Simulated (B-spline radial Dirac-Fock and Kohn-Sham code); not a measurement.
Method: Dirac-Fock ΔSCF + Breit + QED. Computed with a radial atomic solver. Free neutral atoms.

Q: Order these X-ray lines by photon energy, lowest first.
A. Fr Kβ3
B. No Kβ3
C. Tl Kβ2''
D. Ir Kβ1
E. Ra Kβ2'
F. Cf Kβ1

A: D (73550.7 eV), C (84797.3 eV), A (96802.0 eV), E (103023.9 eV), F (129809.3 eV), B (141961.4 eV).
